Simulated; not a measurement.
Results of a calculation; reference values are marked as such.
Og, 118 electrons, occupied as [Rn] 5f14 6d10 7s1 7p6 6f1 (a chosen configuration; the ground configuration is not known).

Level of theory: Dirac Kohn-Sham, PBE, spin-unpolarised, spherical densities, finite nucleus; open shells fill j = l - 1/2 first; Fermi nuclear charge, rms radius 6.14 fm (estimated from 0.836 A^(1/3) + 0.57 fm) (a radial shooting solver on a logarithmic mesh with Libxc functionals).

Energy parts (eV):
part                       energy
total                 -1492305.88
kinetic                2280713.28
electron-nucleus      -4270226.77
Hartree                 518572.81
exchange-correlation    -21365.20

Orbitals (lengths in bohr, moments of r in powers of bohr; r(90%) holds 90 % of the orbital's charge):
orbital  occ.  eigenvalue (eV)  r(90%)    <1/r>  small-component weight
1s1/2       2        -221562.5  0.0171    214.9                2.36e-01
2s1/2       2        -46281.24  0.0590    58.90                5.92e-02
2p1/2       2        -45398.60  0.0489    60.82                6.05e-02
2p3/2       4        -30623.94  0.0685    30.64                4.34e-02
3s1/2       2        -12574.76   0.145    20.23                2.09e-02
3p1/2       2        -12081.77   0.137    20.58                2.11e-02
3p3/2       4        -8475.641   0.172    12.58                1.60e-02
3d3/2       4        -7643.015   0.152    12.47                1.60e-02
3d5/2       6        -7073.341   0.161    11.44                1.50e-02
4s1/2       2        -3707.637   0.299    8.507                8.25e-03
4p1/2       2        -3451.799   0.295    8.520                8.24e-03
4p3/2       4        -2405.900   0.359    5.822                6.28e-03
4d3/2       4        -1995.653   0.354    5.654                6.04e-03
4d5/2       6        -1837.827   0.370    5.281                5.67e-03
4f5/2       6        -1301.979   0.350    5.076                5.30e-03
4f7/2       8        -1254.749   0.357    4.938                5.15e-03
5s1/2       2        -1030.644   0.574    3.933                3.23e-03
5p1/2       2        -910.7656   0.583    3.859                3.14e-03
5p3/2       4        -599.5387   0.706    2.818                2.33e-03
5d3/2       4        -421.7646   0.750    2.623                2.08e-03
5d5/2       6        -379.6482   0.785    2.468                1.93e-03
5f5/2       6        -166.2483   0.901    2.139                1.51e-03
5f7/2       8        -156.4545   0.922    2.083                1.45e-03
6s1/2       2        -227.2405    1.13    1.801                1.06e-03
6p1/2       2        -180.0508    1.19    1.704                9.66e-04
6p3/2       4        -105.5570    1.49    1.264                6.43e-04
6d3/2       4         -47.9180    1.82    1.044                4.51e-04
6d5/2       6         -40.8652    1.93   0.9747                4.01e-04
6f5/2       1          -0.4247    23.5  0.06819                1.19e-06
6f7/2       0          -0.4240    23.5  0.06775                1.13e-06
7s1/2       1         -34.9068    2.52   0.7451                2.35e-04
7p1/2       2         -22.0980    2.91   0.6483                1.79e-04
7p3/2       4         -11.6609    3.93   0.4645                9.58e-05
7d3/2       0          -2.3925    7.50   0.2622                2.76e-05
7d5/2       0          -2.0857    8.31   0.2391                2.29e-05

The highest occupied level is 6f5/2 at -0.425 eV. The configuration is held as typed, so some empty levels lie below it. Summed over all electrons, <r^2> = 393.9 bohr^2, which gives a Langevin (diamagnetic) susceptibility term of -312 x 10^-6 cm^3/mol. The density falls to 0.001 e/bohr^3 at r = 4.56 bohr.

Run on one thread of a shared host, so times are rough (Arm Neoverse V2): 0.27 s of CPU time, 0.27 s wall, 18 iterations on 2440 mesh points.
